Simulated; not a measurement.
Values are calculated unless marked as measured or tabulated.
The radon ion Rn+ inside a hard spherical wall (all orbitals vanish at R), configuration held at [Hg] 6p5 and not refilled when levels cross. Level of theory: scalar-relativistic Kohn-Sham, PBEsol, spin-polarised, spherical densities, point nucleus; open shells are filled with parallel spins first (spin-orbit coupling, left out, can overturn this in heavy ions) (a radial shooting solver on a logarithmic mesh with Libxc functionals). Eigenvalues in eV for spin up, with the zero of energy where the potential of the charges vanishes at infinity; a dash marks a level that is unbound or too diffuse for the functional's potential to be trusted. A positive occupied level is held by the wall or, in an anion where self-interaction has pushed it up, behind a barrier. The pressure on the wall is -dE/dV.

| R (bohr) | E (hartree) | kinetic (hartree) | e(5p) | e(5d) | e(6s) | e(6p) | e(7s, empty) | e(6d, empty) | pressure (GPa) |
|---|---|---|---|---|---|---|---|---|---|
| free | -23550.1165 | 27026.473 | -137.16 | -55.670 | -31.122 | -16.283 | -5.704 | - | 0 |
| 20 | -23550.1165 | 27026.473 | -137.16 | -55.670 | -31.122 | -16.283 | -5.704 | - | < 0.0001 |
| 15 | -23550.1165 | 27026.473 | -137.16 | -55.670 | -31.122 | -16.283 | -5.703 | -3.979 | < 0.0001 |
| 10 | -23550.1165 | 27026.473 | -137.16 | -55.669 | -31.122 | -16.283 | -5.631 | -3.917 | 0.000204 |
| 8 | -23550.1163 | 27026.476 | -137.15 | -55.657 | -31.111 | -16.273 | -5.240 | -3.668 | 0.0156 |
| 6 | -23550.1069 | 27026.568 | -136.85 | -55.363 | -30.868 | -16.025 | -2.841 | -2.368 | 1.13 |
| 5 | -23550.0579 | 27026.943 | -135.88 | -54.428 | -30.114 | -15.179 | 1.743 | 0.011 | 9.83 |
| 4 | -23549.7626 | 27028.729 | -132.53 | -51.235 | -27.471 | -11.823 | 15.343 | 7.004 | 93.7 |
| 3.5 | -23549.2311 | 27031.484 | -128.68 | -47.614 | -24.130 | -7.270 | 31.263 | 15.251 | 314 |
| 3 | -23547.8207 | 27038.051 | -121.72 | -41.162 | -17.073 | 2.515 | 61.916 | 31.435 | 1170 |
| 1.5 | -23471.3620 | 27307.527 | -6.101 | 85.506 | 228.26 | 300.60 | 695.60 | 393.50 | 243000 |

Cost: 11 timed runs behind this took 0.29 to 0.35 s of wall time each (median 0.33 s), on one thread of Arm Neoverse V2. The hosts were shared with other jobs.
